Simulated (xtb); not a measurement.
xtb input (GFN1-xTB):

```bash
xtb mol.xyz --gfn 1 --sp --chrg 0 --uhf 4
```
mol.xyz:
```
1

Os     0.00000000     0.00000000     0.00000000
```

Output:

```
-----------------------------------------------------------
     |                   =====================                   |
     |                           x T B                           |
     |                   =====================                   |
     |                         S. Grimme                         |
     |          Mulliken Center for Theoretical Chemistry        |
     |                    University of Bonn                     |
      -----------------------------------------------------------

   xtb is free software: you can redistribute it and/or modify it under
   the terms of the GNU Lesser General Public License as published by
   the Free Software Foundation, either version 3 of the License, or
   (at your option) any later version.

   xtb is distributed in the hope that it will be useful,
   but WITHOUT ANY WARRANTY; without even the implied warranty of
   MERCHANTABILITY or FITNESS FOR A PARTICULAR PURPOSE.  See the
   GNU Lesser General Public License for more details.

   Cite this work as:
   * C. Bannwarth, E. Caldeweyher, S. Ehlert, A. Hansen, P. Pracht,
     J. Seibert, S. Spicher, S. Grimme, WIREs Comput. Mol. Sci., 2020, 11,
     e01493. DOI: 10.1002/wcms.1493

   for GFN2-xTB:
   * C. Bannwarth, S. Ehlert and S. Grimme., J. Chem. Theory Comput., 2019,
     15, 1652-1671. DOI: 10.1021/acs.jctc.8b01176
   for GFN1-xTB:
   * S. Grimme, C. Bannwarth, P. Shushkov, J. Chem. Theory Comput., 2017,
     13, 1989-2009. DOI: 10.1021/acs.jctc.7b00118
   for GFN0-xTB:
   * P. Pracht, E. Caldeweyher, S. Ehlert, S. Grimme, ChemRxiv, 2019, preprint.
     DOI: 10.26434/chemrxiv.8326202.v1
   for GFN-FF:
   * S. Spicher and S. Grimme, Angew. Chem. Int. Ed., 2020, 59, 15665-15673.
     DOI: 10.1002/anie.202004239

   for ALPB and GBSA implicit solvation:
   * S. Ehlert, M. Stahn, S. Spicher, S. Grimme, J. Chem. Theory Comput.,
     2021, 17, 4250-4261. DOI: 10.1021/acs.jctc.1c00471

   for ddCOSMO and CPCM-X implicit solvation:
   * M. Stahn, S. Ehlert, S. Grimme, J. Phys. Chem. A,
     2023, XX, XXXX-XXXX. DOI: 10.1021/acs.jpca.3c04382

   for DFT-D4:
   * E. Caldeweyher, C. Bannwarth and S. Grimme, J. Chem. Phys., 2017,
     147, 034112. DOI: 10.1063/1.4993215
   * E. Caldeweyher, S. Ehlert, A. Hansen, H. Neugebauer, S. Spicher,
     C. Bannwarth and S. Grimme, J. Chem. Phys., 2019, 150, 154122.
     DOI: 10.1063/1.5090222
   * E. Caldeweyher, J.-M. Mewes, S. Ehlert and S. Grimme, Phys. Chem. Chem. Phys.
     2020, 22, 8499-8512. DOI: 10.1039/D0CP00502A

   for sTDA-xTB:
   * S. Grimme and C. Bannwarth, J. Chem. Phys., 2016, 145, 054103.
     DOI: 10.1063/1.4959605

   in the mass-spec context:
   * V. Asgeirsson, C. Bauer and S. Grimme, Chem. Sci., 2017, 8, 4879.
[...]
  35     -3.0198963  0.000000E+00  0.120E-02    0.00       0.0  T
  36     -3.0198963  0.000000E+00  0.956E-03    0.00       0.0  T
  37     -3.0198963  0.000000E+00  0.765E-03    0.00       0.0  T
  38     -3.0198963  0.000000E+00  0.612E-03    0.00       0.0  T
  39     -3.0198963  0.000000E+00  0.490E-03    0.00       0.0  T
  40     -3.0198963  0.000000E+00  0.392E-03    0.00       0.0  T
  41     -3.0198963  0.000000E+00  0.313E-03    0.00       0.0  T
  42     -3.0198963  0.000000E+00  0.251E-03    0.00       0.0  T
  43     -3.0198963  0.000000E+00  0.201E-03    0.00       0.0  T
  44     -3.0198963  0.000000E+00  0.160E-03    0.00       0.0  T
  45     -3.0198963  0.000000E+00  0.128E-03    0.00       0.0  T
  46     -3.0198963  0.000000E+00  0.103E-03    0.00       0.0  T
  47     -3.0198963  0.000000E+00  0.822E-04    0.00       0.0  T
  48     -3.0198963  0.000000E+00  0.657E-04    0.00       0.0  T
  49     -3.0198963  0.000000E+00  0.526E-04    0.00       0.0  T
  50     -3.0198963  0.000000E+00  0.421E-04    0.00       0.0  T
  51     -3.0198963  0.000000E+00  0.336E-04    0.00       0.0  T
  52     -3.0198963  0.000000E+00  0.269E-04    0.00       0.0  T
  53     -3.0198963  0.000000E+00  0.215E-04    0.00       0.0  T
  54     -3.0198963  0.000000E+00  0.172E-04    0.00       0.0  T
  55     -3.0198963  0.000000E+00  0.138E-04    0.00       0.0  T

   *** convergence criteria satisfied after 55 iterations ***

         #    Occupation            Energy/Eh            Energy/eV
      -------------------------------------------------------------
         1        1.4000           -0.4165949             -11.3361
         2        1.4000           -0.4165949             -11.3361
         3        1.4000           -0.4165949             -11.3361
         4        1.4000           -0.4165949             -11.3361
         5        1.4000           -0.4165949             -11.3361
         6        0.3333           -0.2804817              -7.6323 (HOMO)
         7        0.3333           -0.2804817              -7.6323 (LUMO)
         8        0.3333           -0.2804817              -7.6323
         9                         -0.1576804              -4.2907
      -------------------------------------------------------------
                  HL-Gap            0.0000000 Eh            0.0000 eV
             Fermi-level           -0.3490602 Eh           -9.4984 eV

 SCC (total)                   0 d,  0 h,  0 min,  0.003 sec
 SCC setup                      ...        0 min,  0.000 sec (  5.625%)
 Dispersion                     ...        0 min,  0.000 sec (  1.175%)
 classical contributions        ...        0 min,  0.000 sec (  0.285%)
 integral evaluation            ...        0 min,  0.001 sec ( 24.274%)
 iterations                     ...        0 min,  0.002 sec ( 63.961%)
 molecular gradient             ...        0 min,  0.000 sec (  1.100%)
 printout                       ...        0 min,  0.000 sec (  2.984%)
Note: The following floating-point exceptions are signalling: IEEE_DENORMAL
normal termination of xtb

         :::::::::::::::::::::::::::::::::::::::::::::::::::::
         ::                     SUMMARY                     ::
         :::::::::::::::::::::::::::::::::::::::::::::::::::::
         :: total energy              -3.019896251195 Eh    ::
         :: gradient norm              0.000000000000 Eh/a0 ::
         :: HOMO-LUMO gap              0.000000000000 eV    ::
         ::.................................................::
         :: SCC energy                -3.019896251195 Eh    ::
         :: -> electrostatic           0.001473800135 Eh    ::
         :: repulsion energy           0.000000000000 Eh    ::
         :: dispersion energy          0.000000000000 Eh    ::
         :: halogen bond corr.         0.000000000000 Eh    ::
         :: add. restraining           0.000000000000 Eh    ::
         :: total charge              -0.000000000001 e     ::
         :::::::::::::::::::::::::::::::::::::::::::::::::::::

           -------------------------------------------------
          |                Property Printout                |
           -------------------------------------------------

    * Orbital Energies and Occupations

         #    Occupation            Energy/Eh            Energy/eV
      -------------------------------------------------------------
         1        1.4000           -0.4165949             -11.3361
         2        1.4000           -0.4165949             -11.3361
         3        1.4000           -0.4165949             -11.3361
         4        1.4000           -0.4165949             -11.3361
         5        1.4000           -0.4165949             -11.3361
         6        0.3333           -0.2804817              -7.6323 (HOMO)
         7        0.3333           -0.2804817              -7.6323 (LUMO)
         8        0.3333           -0.2804817              -7.6323
         9                         -0.1576804              -4.2907
      -------------------------------------------------------------
                  HL-Gap            0.0000000 Eh            0.0000 eV
             Fermi-level           -0.3490602 Eh           -9.4984 eV

  Mulliken/CM5 charges         n(s)   n(p)   n(d)
     1Os   -0.00000 -0.00000   0.000  1.000  7.000

Wiberg/Mayer (AO) data.
largest (>0.10) Wiberg bond orders for each atom

 ---------------------------------------------------------------------------
     #   Z sym  total        # sym  WBO       # sym  WBO       # sym  WBO
 ---------------------------------------------------------------------------
     1  76 Os   0.000
 ---------------------------------------------------------------------------

 dipole moment from electron density (au)
     X       Y       Z
   0.0000   0.0000   0.0000  total (Debye):    0.000

           -------------------------------------------------
          | TOTAL ENERGY               -3.019896251195 Eh   |
          | GRADIENT NORM               0.000000000000 Eh/α |
          | HOMO-LUMO GAP               0.000000000000 eV   |
           -------------------------------------------------

------------------------------------------------------------------------
------------------------------------------------------------------------
 total:
 SCF:
```
